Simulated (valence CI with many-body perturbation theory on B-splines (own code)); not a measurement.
**Level structure of Mc73+**

Method: relativistic CI+MBPT: six valence electrons over a frozen Dirac-Fock core [Kr], a basis of 7 s, 7 p, 8 d, 6 f, 4 g, 1 h functions for each j, with the one-electron correlation potential Σ1, the two-electron term Σ2, the three-electron term Σ3, Breit, model QED; selected CI, second order for the rest, scaled by the run's own slope (own B-spline code, finite nucleus).

No measured spectrum was set against this ion. As an estimate, large intervals hold to a few tenths of a per cent, small ones and those within an open d or f shell to about a per cent. Among the levels kept, up to 480 cm⁻¹ of a level comes from second order outside the variational space, and about a tenth of that is noise between levels of different J, which matters for small intervals. The list stops below the first excitations out of the core. Only levels of the ground parity were solved; by the run's estimate the other parity begins above the list, which can be wrong where configurations are misplaced. The start configuration was taken from a lighter ion of the sequence.

Levels 1 to 15 of 15, with energies above the lowest level, (4d3/2^4 4d5/2^2) J=4. "Leading %" is the weight of the configuration and term that name the level; weights of strongly mixed levels are sums over their largest components and can fall short, so below about 35 % the name and the second component can differ from the true leading terms, or belong to a minority configuration. In the jj column 3d3/2^4 stands for four electrons in 3d with j = 3/2. Lifetimes count E1, E2, E3, M1 and M2 decay at the calculated energies, and are blank where another channel may lead or the interval is too uncertain; long ones can be off by a factor of two.

| No. | Configuration | Term | J | E (eV) | Leading % | g | Lifetime | Leading jj |
| --- | --- | --- | --- | --- | --- | --- | --- | --- |
| 1 | 4d6 | 3F | 4 | 0.00 | 43 | 1.199 |  | 4d3/2^4 4d5/2^2 (100 %) |
| 2 | 4d6 | 3P | 2 | 5.84 | 34 | 1.208 | 53.2 s | 4d3/2^4 4d5/2^2 (99 %) |
| 3 | 4d6 | 3P | 0 | 20.78 | 60 |  | 123 ms | 4d3/2^4 4d5/2^2 (99 %) |
| 4 | 4d6 | 5D | 3 | 172.12 | 51 | 1.291 | 15.5 ns | 4d3/2^3 4d5/2^3 (99 %) |
| 5 | 4d6 | 5D | 4 | 172.22 | 47 | 1.185 | 18.0 ns | 4d3/2^3 4d5/2^3 (99 %) |
| 6 | 4d6 | 5D | 1 | 175.76 | 38 | 1.183 | 13.2 ns | 4d3/2^3 4d5/2^3 (99 %) |
| 7 | 4d6 | 3G | 5 | 178.18 | 63 | 1.125 | 82.7 ns | 4d3/2^3 4d5/2^3 (100 %) |
| 8 | 4d6 | 3H | 6 | 178.51 | 62 | 1.090 | 57.0 μs | 4d3/2^3 4d5/2^3 (100 %) |
| 9 | 4d6 | 3F | 2 | 183.35 | 46 | 1.012 | 29.3 ns | 4d3/2^3 4d5/2^3 (99 %) |
| 10 | 4d6 | 3D | 3 | 184.63 | 35 | 1.069 | 53.6 ns | 4d3/2^3 4d5/2^3 (100 %) |
| 11 | 4d6 | 3P | 0 | 189.92 | 50 |  |  | 4d3/2^3 4d5/2^3 (99 %) |
| 12 | 4d6 | 3P | 1 | 194.86 | 77 | 1.302 | 36.4 ns | 4d3/2^3 4d5/2^3 (99 %) |
| 13 | 4d6 | 1G | 4 | 195.14 | 52 | 1.048 | 1.38 μs | 4d3/2^3 4d5/2^3 (99 %) |
| 14 | 4d6 | 3F | 3 | 195.70 | 59 | 1.051 | 85.5 ns | 4d3/2^3 4d5/2^3 (100 %) |
| 15 | 4d6 | 1D | 2 | 196.28 | 33 | 1.114 | 267 ns | 4d3/2^3 4d5/2^3 (99 %) |

The ionisation energy to 4d5 2D_5/2 of the next ion comes out as 5650.1 eV. All 15 levels together are meant to be complete up to 267.11 eV.

The calculation behind this took 10 min (wall time) on one thread of Intel Xeon at 2.3 GHz. The host was shared with other jobs.
